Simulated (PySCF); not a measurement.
**Excitation energy of At²⁺ by level of theory**

At²⁺ [Xe] 4f14 5d10 6s2 6p3 (4S) → At²⁺ [Xe] 4f14 5d10 6s2 6p2 6d1 (high-spin determinant), as a difference of total energies. Computed with PySCF 2.14 in aug-cc-pVQZ-PP with one added diffuse shell each of s, p, d, f, g type with ECP60MDF (8s8p6d4f3g, 117 functions), with scalar relativity through the core potential. Correlated levels: valence: 5s2 5p6 5d10 frozen. The calculations carry no spin-orbit coupling.

| method | excitation energy (cm⁻¹) |
| --- | --- |
| UHF | 115260 |
| LDA | 109530 |
| PBE | 108320 |
| PBE0 | 110930 |
| r2SCANh | 113820 |
| TPSSh | 110600 |
| M06-2X | 115120 |
| MP2 (valence) | 113680 |
| SCS-MP2 (valence) | 113890 |

Spin-orbit coupling is strong in these open shells (close to jj coupling). The scalar numbers leave it out and a first-order estimate fails, so it can dominate the gap to the real levels.

The promoted electron is Rydberg-like, and one or two diffuse shells describe it only roughly, which tends to raise the upper state.

One determinant can mix LS terms or lose the atom's symmetry, so its energy needn't be that of a pure term.
